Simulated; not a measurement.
Reactions of BH5O2SSi (`OB(O)S[SiH3]`).

Program: an electronic-structure code. Geometries: PBE0-D4/def2-TZVP. ΔE: electronic, gas phase. CBS: MP2 limit from def2 TZ/QZ plus the TZ coupled-cluster correction, frozen cores. This one scheme is used for every species. Functionals use def2-TZVPP. def2 core potentials past Kr. For Ga, Se, Te outer-core shells are correlated without core-valence functions, which leaves a few kJ/mol of doubt a bond. Scalar relativity is left out up to krypton. One conformer a species, not always the lowest.

| reaction | ωB97M-V (kJ/mol) | MP2/CBS(def2) (kJ/mol) | CCSD(T)/CBS(def2) (kJ/mol) |
| --- | --- | --- | --- |
| `OB(O)S[SiH3]` + SiH₄ → `OBS[SiH3]` + silanol | 38 | 29 | 33 |
| `OB(O)S[SiH3]` + `[SiH3][TeH]` → `OB(O)[Te][SiH3]` + `[SiH3]S` | 13 | 5 | 8 |
| `OB(O)S[SiH3]` + H₂ → `OBS[SiH3]` + H₂O | 101 | 98 | 94 |
| `OB(O)S[SiH3]` + `C[SiH]1[AlH][SiH2]1` → `[SiH3]C[SiH]1[AlH][SiH2]1` + `OB(O)S` | 46 | 49 | 46 |
| `OB(O)S[SiH3]` + `[NH2][GaH][SiH3]` → `[SiH3][NH][GaH][SiH3]` + `OB(O)S` | -2 | 0 | -3 |
| `OB(O)S[SiH3]` + `OB(O)O[SiH3]` → `OB(O[SiH3])O[SiH3]` + `OB(O)S` | -24 | -20 | -24 |
| `OB(O)S[SiH3]` + `C[SeH]` → `C[Se]B(O)O` + `[SiH3]S` | -3 | -7 | -6 |
| `OB(O)S[SiH3]` + H–F → `OB(F)S[SiH3]` + H₂O | -27 | -21 | -24 |

Largest T1 diagnostic: 0.015, for `[NH2][GaH][SiH3]`.

Wall times of runs on species here: PBE0-D4/def2-TZVP vibrational analysis (15 runs), 0.15 s to 3.9 min each. They ran on 2 to 4 threads of various AMD EPYC and Arm Neoverse processors (where recorded). Some shared hosts; development build.
